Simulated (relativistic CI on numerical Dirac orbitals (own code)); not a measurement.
**Cm XVIII: q coefficients and field-shift factors**

These numbers are calculated, not measured: Dirac-Coulomb-Breit CI, orbitals from a KLI potential per configuration, derivatives by finite differences, unscaled Slater integrals, QED left out (own radial code, finite nucleus).

Configurations in the expansion (outside the closed core [Xe] 4f14): 5d10.6s, 5d10.6p, 5d10.5f, 5d10.6d, 5d9.6s.5f, 5d10.6f, 5d9.6s2, 5d9.5f2. Levels of other configurations are missing.

With x = (α/α₀)² − 1 an excitation energy changes as ω = ω₀ + qx; K = 2q/ω₀ is the relative enhancement. Terms are leading LS components, so labels can repeat. The field-shift factor is F = δν/δ⟨r²⟩ for the transition from the lowest level.

Lowest level 5d10.6s 2S_1/2.

```tsv
Level	ω₀ (cm⁻¹)	q (cm⁻¹)	K	F (GHz/fm²)
5d10.5f 2F°_5/2	210203	434100	4.13	-1530
5d10.5f 2F°_7/2	226734	447400	3.95	-1530
5d10.6p 2P°_1/2	227240	59800	0.526	-1310
5d10.6p 2P°_3/2	418536	340200	1.63	-1480
5d10.6d 2D_3/2	767559	354400	0.923	-1480
5d10.6d 2D_5/2	798969	350400	0.877	-1350
5d9.6s2 2D_5/2	830131	-422500	-1.02	1500
5d9.6s2 2D_3/2	927144	-364200	-0.786	1650
5d9.6s.5f 4P°_1/2	973851	-20330	-0.0417	87.7
5d9.6s.5f 4P°_3/2	984390	-16220	-0.0329	88
5d9.6s.5f 2P°_1/2	997833	-10100	-0.0202	52
5d9.6s.5f 4P°_5/2	1002878	-12890	-0.0257	91
5d9.6s.5f 4H°_11/2	1007190	-18810	-0.0374	87.4
5d9.6s.5f 4H°_9/2	1010620	-17390	-0.0344	77.4
5d9.6s.5f 4H°_13/2	1011958	-8822	-0.0174	96.3
5d9.6s.5f 2P°_3/2	1014726	-12070	-0.0238	65.3
5d9.6s.5f 4F°_7/2	1017939	-20270	-0.0398	91.8
5d9.6s.5f 4F°_5/2	1021233	-12440	-0.0244	86.2
5d9.6s.5f 4F°_9/2	1025232	-17650	-0.0344	85
5d9.6s.5f 2D°_3/2	1026496	-3340	-0.00651	76.3
5d9.6s.5f 2G°_7/2	1029024	-14050	-0.0273	76
5d9.6s.5f 2H°_11/2	1029853	15.9	3.09e-05	58
5d9.6s.5f 2F°_5/2	1032875	-10700	-0.0207	61.8
```

At this charge transitions that keep the count of f electrons are usually good to a few per cent. Levels that differ in their count of f electrons can be misplaced by several ten thousand cm⁻¹, since the correlation energy of f electrons is missing or only estimated; rates across such gaps can be off by orders of magnitude.
